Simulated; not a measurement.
Input (B3LYP-D3(BJ)/def2-TZVP):

Input:
```yaml
crystal:
  periodic: [false, false, false]
  atoms:
    - {symbol: C, position_ang: [-0.62364132, -0.22808668, 0.13198395]}
    - {symbol: Si, position_ang: [1.11360326, -0.15758857, -0.21313571]}
    - {symbol: H, position_ang: [-1.24203544, 0.61392960, -0.15594462]}
    - {symbol: H, position_ang: [-1.15431768, -1.16799148, 0.07853659]}
    - {symbol: H, position_ang: [1.86994668, 1.03088409, 0.21929122]}
basis:
  gaussian:
    orbitals: def2-TZVP
hamiltonian:
  xc: b3lyp
  dispersion: d3bj
magnetization: {spin_polarized: true, initial_magnetization: 1}
relax: {f_tol: 0.002, max_steps: 150}
```

Output:

```
WARN dft: RAYON_NUM_THREADS=1 ignored (pool sized by the plan → 1); use --threads N
Functional definition: B3LYP
integrals: 0.02 GiB planned
573 factors; their error is unknown
mean field: 0.24 GiB planned
mean field evaluation 1: about -8950.1476 eV, gradient 4.7e1 eV
mean field evaluation 2: about -8907.5484 eV, gradient 8.0e1 eV
mean field evaluation 4: about -8961.2373 eV, gradient 7.1e0 eV
mean field evaluation 8: about -8961.6123 eV, gradient 1.6e-1 eV
mean field evaluation 16: about -8961.6356 eV, gradient 3.2e-3 eV
mean field -8961.63558426 eV, -329.3340333068 hartree, gradient 3.9e-5 eV, S^2 0.771400; 2 other end points of the search recorded, 0 dependent functions left out
the calculation of the forces begins
reference -8961.63579754 eV, -329.3340411447 hartree; 12, 11 occupied and 74, 75 virtual orbitals, 573 factors
relax step   1: F+E_penalty+E_count = -8961.76806801 eV  Δ(F+E_penalty+E_count) = +0.000e0 eV  max|allowed force component| = 9.471e-1 eV/Å  Δτ_max = 0.0000 Å  (51 SCF iters, accepted)
these checks for a lower state are left out or cut short: starts, cluster_reference, orbital_swaps, neighbouring_geometries, increment
integrals: 0.02 GiB planned
573 factors; their error is unknown
mean field: 0.24 GiB planned
mean field evaluation 32: about -8961.6781 eV, gradient 8.6e-3 eV
mean field -8961.69732188 eV, -329.3363021226 hartree, gradient 3.1e-5 eV, S^2 0.761775; 0 other end points of the search recorded, 0 dependent functions left out
the calculation of the forces begins
reference -8961.69753006 eV, -329.3363097730 hartree; 12, 11 occupied and 74, 75 virtual orbitals, 573 factors
relax step   2: F+E_penalty+E_count = -8961.83018270 eV  Δ(F+E_penalty+E_count) = -6.211e-2 eV  max|allowed force component| = 8.864e-1 eV/Å  Δτ_max = 0.1162 Å  (49 SCF iters, accepted)
these checks for a lower state are left out or cut short: starts, cluster_reference, orbital_swaps, neighbouring_geometries, increment
integrals: 0.02 GiB planned
573 factors; their error is unknown
mean field: 0.24 GiB planned
mean field -8961.70657328 eV, -329.3366421051 hartree, gradient 3.9e-5 eV, S^2 0.765864; 0 other end points of the search recorded, 0 dependent functions left out
the calculation of the forces begins
reference -8961.70678358 eV, -329.3366498337 hartree; 12, 11 occupied and 74, 75 virtual orbitals, 573 factors
relax step   3: F+E_penalty+E_count = -8961.83952469 eV  Δ(F+E_penalty+E_count) = -9.342e-3 eV  max|allowed force component| = 6.334e-1 eV/Å  Δτ_max = 0.0661 Å  (41 SCF iters, accepted)
these checks for a lower state are left out or cut short: starts, cluster_reference, orbital_swaps, neighbouring_geometries, increment
integrals: 0.02 GiB planned
573 factors; their error is unknown
mean field: 0.24 GiB planned
mean field -8961.71647355 eV, -329.3370059335 hartree, gradient 2.3e-5 eV, S^2 0.763386; 0 other end points of the search recorded, 0 dependent functions left out
the calculation of the forces begins
reference -8961.71668338 eV, -329.3370136444 hartree; 12, 11 occupied and 74, 75 virtual orbitals, 573 factors
relax step   4: F+E_penalty+E_count = -8961.84954441 eV  Δ(F+E_penalty+E_count) = -1.002e-2 eV  max|allowed force component| = 4.370e-1 eV/Å  Δτ_max = 0.0146 Å  (45 SCF iters, accepted)
these checks for a lower state are left out or cut short: starts, cluster_reference, orbital_swaps, neighbouring_geometries, increment
integrals: 0.02 GiB planned
573 factors; their error is unknown
mean field: 0.24 GiB planned
mean field -8961.71329645 eV, -329.3368891770 hartree, gradient 5.9e-6 eV, S^2 0.761208; 0 other end points of the search recorded, 0 dependent functions left out
the calculation of the forces begins
reference -8961.71350051 eV, -329.3368966762 hartree; 12, 11 occupied and 74, 75 virtual orbitals, 573 factors
relax step   5: F+E_penalty+E_count = -8961.84655150 eV  Δ(F+E_penalty+E_count) = +2.993e-3 eV  max|allowed force component| = 7.619e-1 eV/Å  Δτ_max = 0.1979 Å  (48 SCF iters, rejected (line search))
these checks for a lower state are left out or cut short: starts, cluster_reference, orbital_swaps, neighbouring_geometries, increment
integrals: 0.02 GiB planned
573 factors; their error is unknown
mean field: 0.24 GiB planned
mean field evaluation 64: about -8961.7009 eV, gradient 2.6e-1 eV
mean field -8961.72929823 eV, -329.3374772317 hartree, gradient 2.7e-5 eV, S^2 0.756098; 0 other end points of the search recorded, 0 dependent functions left out
the calculation of the forces begins
reference -8961.72950283 eV, -329.3374847504 hartree; 12, 11 occupied and 74, 75 virtual orbitals, 573 factors
relax step   6: F+E_penalty+E_count = -8961.86279886 eV  Δ(F+E_penalty+E_count) = -1.325e-2 eV  max|allowed force component| = 3.375e-1 eV/Å  Δτ_max = 0.0986 Å  (46 SCF iters, accepted)
these checks for a lower state are left out or cut short: starts, cluster_reference, orbital_swaps, neighbouring_geometries, increment
integrals: 0.02 GiB planned
573 factors; their error is unknown
mean field: 0.24 GiB planned
mean field -8961.74564923 eV, -329.3380781197 hartree, gradient 1.5e-5 eV, S^2 0.761823; 0 other end points of the search recorded, 0 dependent functions left out
the calculation of the forces begins
reference -8961.74585390 eV, -329.3380856413 hartree; 12, 11 occupied and 74, 75 virtual orbitals, 573 factors
relax step   7: F+E_penalty+E_count = -8961.87861552 eV  Δ(F+E_penalty+E_count) = -1.582e-2 eV  max|allowed force component| = 1.844e-1 eV/Å  Δτ_max = 0.0997 Å  (43 SCF iters, accepted)
these checks for a lower state are left out or cut short: starts, cluster_reference, orbital_swaps, neighbouring_geometries, increment
integrals: 0.02 GiB planned
573 factors; their error is unknown
mean field: 0.24 GiB planned
mean field -8961.73257349 eV, -329.3375975953 hartree, gradient 2.1e-5 eV, S^2 0.755230; 0 other end points of the search recorded, 0 dependent functions left out
the calculation of the forces begins
reference -8961.73277955 eV, -329.3376051680 hartree; 12, 11 occupied and 74, 75 virtual orbitals, 573 factors
relax step   8: F+E_penalty+E_count = -8961.86538557 eV  Δ(F+E_penalty+E_count) = +1.323e-2 eV  max|allowed force component| = 3.266e-1 eV/Å  Δτ_max = 0.0850 Å  (45 SCF iters, rejected (line search))
these checks for a lower state are left out or cut short: starts, cluster_reference, orbital_swaps, neighbouring_geometries, increment
integrals: 0.02 GiB planned
573 factors; their error is unknown
mean field: 0.24 GiB planned
mean field -8961.74838549 eV, -329.3381786757 hartree, gradient 1.9e-5 eV, S^2 0.762509; 0 other end points of the search recorded, 0 dependent functions left out
the calculation of the forces begins
reference -8961.74858948 eV, -329.3381861721 hartree; 12, 11 occupied and 74, 75 virtual orbitals, 573 factors
relax step   9: F+E_penalty+E_count = -8961.88140740 eV  Δ(F+E_penalty+E_count) = -2.792e-3 eV  max|allowed force component| = 1.063e-1 eV/Å  Δτ_max = 0.0396 Å  (37 SCF iters, accepted)
these checks for a lower state are left out or cut short: starts, cluster_reference, orbital_swaps, neighbouring_geometries, increment
integrals: 0.02 GiB planned
573 factors; their error is unknown
mean field: 0.24 GiB planned
mean field evaluation 96: about -8961.7458 eV, gradient 1.5e-1 eV
mean field -8961.74595396 eV, -329.3380893185 hartree, gradient 2.1e-5 eV, S^2 0.762647; 0 other end points of the search recorded, 0 dependent functions left out
the calculation of the forces begins
reference -8961.74615785 eV, -329.3380968113 hartree; 12, 11 occupied and 74, 75 virtual orbitals, 573 factors
relax step  10: F+E_penalty+E_count = -8961.87896969 eV  Δ(F+E_penalty+E_count) = +2.438e-3 eV  max|allowed force component| = 3.783e-1 eV/Å  Δτ_max = 0.0462 Å  (41 SCF iters, rejected (line search))
these checks for a lower state are left out or cut short: starts, cluster_reference, orbital_swaps, neighbouring_geometries, increment
integrals: 0.02 GiB planned
573 factors; their error is unknown
mean field: 0.24 GiB planned
mean field -8961.74920737 eV, -329.3382088792 hartree, gradient 5.9e-6 eV, S^2 0.762683; 0 other end points of the search recorded, 0 dependent functions left out
the calculation of the forces begins
reference -8961.74941139 eV, -329.3382163767 hartree; 12, 11 occupied and 74, 75 virtual orbitals, 573 factors
relax step  11: F+E_penalty+E_count = -8961.88223323 eV  Δ(F+E_penalty+E_count) = -8.258e-4 eV  max|allowed force component| = 3.944e-2 eV/Å  Δτ_max = 0.0159 Å  (38 SCF iters, accepted)
these checks for a lower state are left out or cut short: starts, cluster_reference, orbital_swaps, neighbouring_geometries, increment
integrals: 0.02 GiB planned
573 factors; their error is unknown
mean field: 0.24 GiB planned
mean field -8961.74943060 eV, -329.3382170825 hartree, gradient 5.8e-6 eV, S^2 0.762855; 0 other end points of the search recorded, 0 dependent functions left out
the calculation of the forces begins
reference -8961.74963502 eV, -329.3382245948 hartree; 12, 11 occupied and 74, 75 virtual orbitals, 573 factors
relax step  12: F+E_penalty+E_count = -8961.88240940 eV  Δ(F+E_penalty+E_count) = -1.762e-4 eV  max|allowed force component| = 1.922e-2 eV/Å  Δτ_max = 0.0114 Å  (40 SCF iters, accepted)
these checks for a lower state are left out or cut short: starts, cluster_reference, orbital_swaps, neighbouring_geometries, increment
integrals: 0.02 GiB planned
573 factors; their error is unknown
mean field: 0.24 GiB planned
mean field -8961.74943879 eV, -329.3382173835 hartree, gradient 2.1e-5 eV, S^2 0.762771; 0 other end points of the search recorded, 0 dependent functions left out
the calculation of the forces begins
reference -8961.74964310 eV, -329.3382248919 hartree; 12, 11 occupied and 74, 75 virtual orbitals, 573 factors
relax step  13: F+E_penalty+E_count = -8961.88244615 eV  Δ(F+E_penalty+E_count) = -3.675e-5 eV  max|allowed force component| = 7.240e-3 eV/Å  Δτ_max = 0.0036 Å  (31 SCF iters, accepted)
these checks for a lower state are left out or cut short: starts, cluster_reference, orbital_swaps, neighbouring_geometries, increment
integrals: 0.02 GiB planned
573 factors; their error is unknown
mean field: 0.24 GiB planned
mean field -8961.74943885 eV, -329.3382173858 hartree, gradient 7.3e-5 eV, S^2 0.762786; 0 other end points of the search recorded, 0 dependent functions left out
the calculation of the forces begins
reference -8961.74964314 eV, -329.3382248934 hartree; 12, 11 occupied and 74, 75 virtual orbitals, 573 factors
relax step  14: F+E_penalty+E_count = -8961.88244789 eV  Δ(F+E_penalty+E_count) = -1.735e-6 eV  max|allowed force component| = 2.671e-4 eV/Å  Δτ_max = 0.0006 Å  (26 SCF iters, accepted)
integrals: 0.02 GiB planned
573 factors; their error is unknown
mean field: 0.24 GiB planned
mean field evaluation 128: about -8912.6980 eV, gradient 7.7e1 eV
mean field -8961.74943885 eV, -329.3382173858 hartree, gradient 7.3e-5 eV, S^2 0.762786; 5 other end points of the search recorded, 0 dependent functions left out
the calculation of the forces begins
reference -8961.74964314 eV, -329.3382248934 hartree; 12, 11 occupied and 74, 75 virtual orbitals, 573 factors
Total energy: -8961.88265218 eV, -329.3431128854 hartree
Atom 0 at    -0.606651    -0.264356    -0.000516 Å, force    -0.000267    -0.000184    -0.000029 eV/Å
Atom 1 at     1.099341    -0.211779     0.025312 Å, force     0.000237     0.000221     0.000028 eV/Å
Atom 2 at    -1.181206     0.657398     0.003486 Å, force     0.000084     0.000009     0.000018 eV/Å
Atom 3 at    -1.180868    -1.180251    -0.021412 Å, force    -0.000052     0.000044    -0.000003 eV/Å
Atom 4 at     1.832939     1.090136     0.053862 Å, force    -0.000003    -0.000089    -0.000014 eV/Å
Dipole moment:     0.138410     0.009167     0.002158 e Å
```
